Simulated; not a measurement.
Values are calculated unless marked as measured or tabulated.
Q: The table gives one normalised radial function P(r) = r R(r) of Ac in [Rn] 6d1 7s2 (r in bohr). Level of theory: scalar-relativistic Kohn-Sham, PBEsol, spin-polarised, spherical densities, point nucleus; open shells are filled with parallel spins first (spin-orbit coupling, left out, can overturn this in heavy ions); hard spherical wall at 7 bohr (a radial shooting solver on a logarithmic mesh with Libxc functionals).

r            P
0.0008849   0.0000
0.00103     0.0000
0.00119     0.0000
0.001385    0.0000
0.001612    0.0000
0.001877    0.0000
0.002168    0.0000
0.002524    0.0001
0.002938    0.0001
0.003393    0.0001
0.00395     0.0002
0.004598    0.0003
0.00531     0.0005
0.006182    0.0007
0.007197    0.0010
0.008378    0.0015
0.009676    0.0021
0.01126     0.0031
0.01311     0.0046
0.01514     0.0065
0.01763     0.0093
0.02053     0.0133
0.0237      0.0183
0.0276      0.0253
0.03213     0.0344
0.0374      0.0457
0.04319     0.0585
0.05028     0.0738
0.05854     0.0897
0.0676      0.1036
0.0787      0.1142
0.09162     0.1169
0.1058      0.1083
0.1232      0.0844
0.1434      0.0438
0.1669     -0.0109
0.1928     -0.0688
0.2245     -0.1248
0.2613     -0.1604
0.3018     -0.1628
0.3513     -0.1246
0.409      -0.0470
0.4723      0.0503
0.5499      0.1555
0.6401      0.2361
0.7452      0.2674
0.8606      0.2383
1.002       0.1462
1.166       0.0054
1.347      -0.1513
1.568      -0.3158
1.826      -0.4555
2.108      -0.5494
2.454      -0.6009
2.857      -0.6050
3.326      -0.5687
3.842      -0.5032
4.472      -0.4056
5.207      -0.2825
6.013      -0.1513
7          0.0000

Which n and l does it have? It may be an empty orbital.

A: n = 6, l = 2: the number of nodes gives n - l - 1 = 3, the rise at small r (about r^(l+1), flatter next to the nucleus through relativity) gives l, and the extent must fit the shell. The curve is that of 6d up; the table hardly tells the two spins apart. 6d up: eigenvalue -1.011 eV, 3 radial nodes at r = 0.162, 0.440, 1.17 bohr, <r> = 3.18 bohr, 90 % of the charge inside 4.70 bohr.

Cost: the calculation behind this took 0.48 s on one thread (processor not recorded).
